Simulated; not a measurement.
The tungsten ion W3+, configuration [Xe] 4f14 5d3.

Method: Dirac Kohn-Sham, LDA (Slater exchange, Perdew-Wang correlation), spin-unpolarised, spherical densities, finite nucleus; open shells fill j = l - 1/2 first; Fermi nuclear charge, rms radius 5.3658 fm; computed with a radial shooting solver on a logarithmic mesh with Libxc functionals.

Energy parts (eV):
| part | energy |
|---|---|
| total | -439520.40 |
| kinetic | 494824.89 |
| electron-nucleus | -1095845.33 |
| Hartree | 170063.51 |
| exchange-correlation | -8563.47 |

Orbitals (lengths in bohr, moments of r in powers of bohr; <r^-3> diverges for s and p1/2; r(90%) holds 90 % of the orbital's charge):
orbital	occ.	eigenvalue (eV)	<r>	<r^-3>	r(90%)	small-component weight
1s1/2	2	-69342.39	0.01836	-	0.0334	7.78e-02
2s1/2	2	-11986.12	0.07700	-	0.120	1.76e-02
2p1/2	2	-11469.94	0.06367	-	0.106	1.77e-02
2p3/2	4	-10118.75	0.07163	16310	0.116	1.60e-02
3s1/2	2	-2781.957	0.2008	-	0.295	5.80e-03
3p1/2	2	-2550.859	0.1907	-	0.287	5.75e-03
3p3/2	4	-2258.765	0.2054	3688	0.307	5.25e-03
3d3/2	4	-1867.104	0.1797	638.2	0.280	5.14e-03
3d5/2	6	-1803.520	0.1843	542.8	0.286	5.00e-03
4s1/2	2	-596.0039	0.4497	-	0.647	1.92e-03
4p1/2	2	-500.0693	0.4547	-	0.662	1.83e-03
4p3/2	4	-432.1399	0.4882	857.5	0.710	1.63e-03
4d3/2	4	-273.9880	0.5049	130.0	0.758	1.44e-03
4d5/2	6	-261.4690	0.5164	108.2	0.775	1.39e-03
5s1/2	2	-107.6763	1.065	-	1.53	4.31e-04
5p1/2	2	-79.0085	1.168	-	1.70	3.57e-04
5p3/2	4	-68.9344	1.268	125.1	1.85	3.06e-04
4f5/2	6	-63.3601	0.6018	19.68	0.997	9.84e-04
4f7/2	8	-61.1156	0.6113	18.74	1.01	9.62e-04
5d3/2	3	-31.7624	1.734	10.21	2.63	1.61e-04
5d5/2	0	-30.8045	1.780	8.350	2.70	1.52e-04

The highest occupied level is 5d3/2 at -31.762 eV. For comparison, the ionisation energy in NIST's Atomic Spectra Database is 38.2 eV (semi-empirical). In exact Kohn-Sham theory the highest level is minus the ionisation energy, but local and semilocal functionals leave it too shallow, through self-interaction and a potential that decays too fast; potentials with the right tail come closer. Summed over all electrons, <r^2> = 35.69 bohr^2, which gives a Langevin (diamagnetic) susceptibility term of -28.3 x 10^-6 cm^3/mol. The electron density at the nucleus is 1.418e+06 e/bohr^3. The density falls to 0.001 e/bohr^3 at r = 3.40 bohr.

Beside tabulated values, note that spin-unpolarised runs miss the spin-polarisation part of the exchange energy of open shells.

Time and hardware: the calculation behind this took 0.15 s of wall time on one thread of AMD EPYC 7R43. The host was shared, so the time is rough.
